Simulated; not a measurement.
Isomers of C₃H₁₂AlP (singlet), relaxed with r2SCAN-D4/def2-SVP; total energies from the program at CAM-B3LYP-D4/def2-TZVP.

```
isomer            description  energy (Eh)
     A  Al(PH3)Me3 (C3H12AlP)   -705.34422
     B  Al(PMe3)H3 (C3H12AlP)   -705.34203
```

Q: Work out the relative energies (1 Eh = 2625.5 kJ/mol) and the Boltzmann populations at 1200 K from electronic energies alone (R = 8.314 J/mol/K).

A: ΔE: A 0.0, B 5.7 kJ/mol. RT = 9.98 kJ/mol. Factors exp(−ΔE/RT): A 1, B 0.565; sum 1.565. Populations: A 63.9 %, B 36.1 %. Zero-point energy, vibrational entropy and symmetry numbers are left out and can shift these; an error of 4 kJ/mol changes a ratio by a factor of 1.5. Over the other density-functional and correlated levels in def2 sets, the gap between A and B ranges from -21 to 14 kJ/mol.

Run times: of two timed runs behind this (CAM-B3LYP-D4/def2-TZVP single point; inputs of 17 atoms), the shorter needed 2.4 s of wall time and the longer 2.5 s, on 4 threads of Intel Xeon 6975P-C. The hosts were shared with other jobs. The program was a development build.
